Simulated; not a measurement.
Reaction (substitution at a C–O bond): `BO[CH2][GeH3]` + CH₃NH₂ → `CN[CH2][GeH3]` + `BO`

Gas-phase electronic energies from the program, PBE0-D4/def2-TZVP geometries. CCSD(T)/CBS adds triple-zeta CCSD(T) − MP2 to the extrapolated MP2 energy (def2 sets, frozen cores). This one scheme is used for every species. For Ge outer-core shells are correlated without core-valence functions, which leaves a few kJ/mol of doubt a bond. Scalar relativity is left out up to krypton. One conformer a species, not always the lowest.

`BO[CH2][GeH3]`:

Cartesian coordinates in Å:
```
B -1.153 1.591 -0.774
O -0.105 1.200 -0.035
C 0.674 0.061 -0.367
Ge 0.461 -1.335 1.012
H -1.453 0.982 -1.767
H -1.750 2.555 -0.393
H 0.387 -0.332 -1.347
H 1.722 0.369 -0.413
H 0.891 -0.785 2.379
H 1.339 -2.542 0.638
H -1.014 -1.763 1.065
```

CH₃NH₂:

Z-matrix (Å, degrees):
```
C
N 1 1.453
H 1 1.092 2 109.4
H 1 1.100 2 115.4 3 -121.6
H 1 1.092 2 109.4 3 116.8
H 2 1.012 1 110.6 3 62.6
H 2 1.012 1 110.6 3 -179.3
```

`CN[CH2][GeH3]`:

Z-matrix (Å, degrees):
```
C
N 1 1.447
H 1 1.094 2 109.4
H 1 1.103 2 113.7 3 -120.3
H 1 1.092 2 109.8 3 118.0
C 2 1.447 1 113.2 3 65.6
H 2 1.012 1 109.8 3 -170.9
Ge 6 1.964 2 110.7 1 -179.3
H 6 1.104 2 113.9 1 56.9
H 6 1.095 2 108.9 1 -61.7
H 8 1.542 6 109.0 2 -52.4
H 8 1.540 6 110.3 2 -171.6
H 8 1.536 6 110.7 2 67.1
```

`BO`:

Cartesian coordinates in Å:
```
B 0.290 0.286 0.104
O -0.188 -0.829 -0.482
H 1.451 0.527 -0.059
H -0.431 0.992 0.757
H -1.123 -0.976 -0.320
```

```
        species  CCSD(T)/CBS(def2) energy (Eh)
`BO[CH2][GeH3]`                    -2218.34825
         CH₃NH₂                      -95.75281
`CN[CH2][GeH3]`                    -2212.30797
           `BO`                     -101.80414
```

Work out ΔE.

ΔE = (-2212.30797) + (-101.80414) − (-2218.34825) − (-95.75281) = -0.01105 Eh = -6.9 kcal/mol.

Largest T1 diagnostic among the species: 0.014.

In def2-TZVPP, CCSD(T) changes the Hartree–Fock value by −1.5 kcal/mol (the triples alone add −0.1 kcal/mol) and MP2 changes it by −2.7 kcal/mol.

Wall-clock times of runs on species here (5 to 13 atoms): PBE0-D4/def2-TZVPP single point (4 runs), 0.65 to 4.1 s each on 2 to 4 threads; PBE0-D4/def2-TZVP relaxation (4 runs), 3.9 to 31 s each on 2 to 4 threads; PBE0-D4/def2-TZVP vibrational analysis (2 runs), 13 to 25 s each on 2 threads; CCSD(T)/def2-TZVPP single point (4 runs), 2.5 s to 5.4 min each on 2 to 4 threads. The processor was Arm Neoverse V1 (where recorded). Some hosts were shared, and the program was a development build.
